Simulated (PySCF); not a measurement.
hydrogen iodide (HI), singlet, geometry from GFN2-xTB (core potentials on I); M062X/def2-SVPD, IEF-PCM(chloroform) run with PySCF.

PySCF was given this input:
```python
from pyscf import gto, scf, dft, solvent

mol = gto.Mole()
mol.atom = '''
    I    -0.000000   -0.000000   -0.029098
    H     0.000000    0.000000    1.542181
'''
mol.basis = 'def2-svpd'
mol.ecp = {'I': 'def2-svpd'}
mol.charge = 0
mol.spin = 0
mol.verbose = 4
mol.build()

mf = dft.RKS(mol)
mf.xc = 'm062x'
mf = mf.PCM()
mf.with_solvent.method = 'IEF-PCM'
mf.with_solvent.eps = 4.7113
mf.kernel()
mf.analyze()
```

Q: What does PySCF print? Leave out banner, timings and long lists.

A: 
```
PySCF version 2.14.0

[INPUT] verbose = 4
[INPUT] num. atoms = 2
[INPUT] num. electrons = 26
[INPUT] charge = 0
[INPUT] spin (= nelec alpha-beta = 2S) = 0
[INPUT] symmetry False subgroup None
[INPUT] Mole.unit = angstrom
[INPUT] Symbol           X                Y                Z      unit          X                Y                Z       unit  Magmom
[...]
nuclear repulsion = 8.41952974169451
number of shells = 17
number of NR pGTOs = 80
number of NR cGTOs = 43
basis = def2-svpd
ecp = {'I': 'def2-svpd'}

******** <class 'pyscf.solvent._attach_solvent.PCMRKS'> ********
method = PCMRKS
initial guess = minao
damping factor = 0
level_shift factor = 0
DIIS = <class 'pyscf.scf.diis.CDIIS'>
diis_start_cycle = 1
diis_space = 8
diis_damp = 0
SCF conv_tol = 1e-09
SCF conv_tol_grad = None
SCF max_cycles = 50
direct_scf = True
direct_scf_tol = 1e-13
XC library pyscf.dft.libxc version 7.1.2
    S. Lehtola, C. Steigemann, M. J. T. Oliveira, and M. A. L. Marques,  SoftwareX 7, 1–5 (2018)
XC functionals = m062x
    Y. Zhao and D. G. Truhlar,  Theor. Chem. Acc. 120, 215 (2008)
    Y. Zhao and D. G. Truhlar,  Theor. Chem. Acc. 120, 215 (2008)
radial grids:
    Treutler-Ahlrichs [JCP 102, 346 (1995); DOI:10.1063/1.469408] (M4) radial grids

becke partition: Becke, JCP 88, 2547 (1988); DOI:10.1063/1.454033
pruning grids: <function nwchem_prune>
grids dens level: 3
symmetrized grids: False
atomic radii adjust function: <function treutler_atomic_radii_adjust>
small_rho_cutoff = 0
******** <class 'pyscf.solvent.pcm.PCM'> (In testing) ********

WARN: PCM is an experimental feature. It is still in testing.
Features and APIs may be changed in the future.

lebedev_order = 29 (302 grids per sphere)
eps = 4.7113
frozen = False
Set gradient conv threshold to 3.16228e-05
Initial guess from minao.
tot grids = 31768
PCM E_diel = -0.256145103728799
Solvent Energy = -0.256145103728799
init E= -266.88157547412
[...]
PCM E_diel = -0.019699449013158
Solvent Energy = -0.019699449013158
cycle= 1 E= -297.053434160108  delta_E= -30.2  |g|=  2.6  |ddm|= 8.49
[...]
PCM E_diel = -0.00808145681428159
Solvent Energy = -0.00808145681428159
cycle= 2 E= -297.700846649887  delta_E= -0.647  |g|= 1.65  |ddm|= 6.91
[...]
PCM E_diel = -0.00309523613457492
Solvent Energy = -0.00309523613457492
cycle= 3 E= -298.213527200576  delta_E= -0.513  |g|= 0.102  |ddm|= 2.13
[...]
PCM E_diel = -0.00232493894804565
Solvent Energy = -0.00232493894804565
cycle= 4 E= -298.216639957966  delta_E= -0.00311  |g|= 0.0147  |ddm|= 0.243
[...]
PCM E_diel = -0.00241463297827829
Solvent Energy = -0.00241463297827829
cycle= 5 E= -298.216720306618  delta_E= -8.03e-05  |g|= 0.0035  |ddm|= 0.0251
[...]
PCM E_diel = -0.00237895330534686
Solvent Energy = -0.00237895330534686
cycle= 6 E= -298.21672531188  delta_E= -5.01e-06  |g|= 0.000509  |ddm|= 0.00596
[...]
PCM E_diel = -0.0023774793443106
Solvent Energy = -0.0023774793443106
cycle= 7 E= -298.216725444264  delta_E= -1.32e-07  |g|= 4.52e-05  |ddm|= 0.00125
[...]
PCM E_diel = -0.00237677166516751
Solvent Energy = -0.00237677166516751
cycle= 8 E= -298.21672544619  delta_E= -1.93e-09  |g|= 7.16e-06  |ddm|= 0.000141
[...]
PCM E_diel = -0.00237672830338378
Solvent Energy = -0.00237672830338378
cycle= 9 E= -298.21672544622  delta_E= -3.09e-11  |g|= 5.78e-07  |ddm|= 2.65e-05
[...]
PCM E_diel = -0.00237673064944612
Solvent Energy = -0.00237673064944612
Extra cycle  E= -298.216725446221  delta_E= -2.84e-13  |g|= 1.47e-07  |ddm|= 1.79e-06
converged SCF energy = -298.216725446221
**** SCF Summaries ****
Total Energy =                        -298.216725446220664
Nuclear Repulsion Energy =               8.419529741694506
One-electron Energy =                 -535.092313514883813
Two-electron Energy =                  228.458435057618090
Two-electron Coulomb Energy =          250.951863113155213
DFT Exchange-Correlation Energy =      -22.493428055537127
HOMO-LUMO gap [eV] =                     9.377287431925057
**** MO energy ****
[...]
Dipole moment(X, Y, Z, Debye):  0.00000,  0.00000,  0.71970
```
